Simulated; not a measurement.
Ac72+, configuration [Ne] 3s2 3p5. All-electron calculation, Dirac Kohn-Sham, PBE, spin-unpolarised, spherical densities, point nucleus; open shells fill j = l - 1/2 first. Program: a radial shooting solver on a logarithmic mesh with Libxc functionals.

Unscreened Slater integrals over Kohn-Sham orbitals (hartree). Large and small components are both included. Empty in this configuration: 3d3/2.

integral,value
"F0(3p3/2,3p3/2)",5.9930
"F2(3p3/2,3p3/2)",2.9591
"F0(3p3/2,3p1/2)",6.2877
"G2(3p3/2,3p1/2)",2.9260
"F0(3p3/2,3s1/2)",6.0811
"G1(3p3/2,3s1/2)",3.9025
"F0(3p3/2,2p3/2)",7.9340
"F2(3p3/2,2p3/2)",2.1167
"G0(3p3/2,2p3/2)",0.85894
"G2(3p3/2,2p3/2)",0.94119
"F0(3p3/2,3d3/2)",6.3836
"F2(3p3/2,3d3/2)",2.9695
"G1(3p3/2,3d3/2)",2.9377
"G3(3p3/2,3d3/2)",2.0044
"F0(3p1/2,3p1/2)",6.6560
"F0(3p1/2,3s1/2)",6.3945
"G1(3p1/2,3s1/2)",3.8934
"F0(3p1/2,2p3/2)",8.6415
"G2(3p1/2,2p3/2)",0.95911
"F0(3p1/2,3d3/2)",6.7724
"G1(3p1/2,3d3/2)",3.6096
"F0(3s1/2,3s1/2)",6.1901
"F0(3s1/2,2p3/2)",8.0516
"G1(3s1/2,2p3/2)",0.83752
"F0(3s1/2,3d3/2)",6.5077
"G2(3s1/2,3d3/2)",2.5139
"F0(2p3/2,2p3/2)",15.853
"F2(2p3/2,2p3/2)",7.5335
"F0(2p3/2,3d3/2)",8.8839
"F2(2p3/2,3d3/2)",2.9587
"G1(2p3/2,3d3/2)",2.6878
"G3(2p3/2,3d3/2)",1.5525
"F0(3d3/2,3d3/2)",7.0722
"F2(3d3/2,3d3/2)",3.6353

Cost: the run behind this needed 0.07 s of wall time on one thread (processor not recorded).
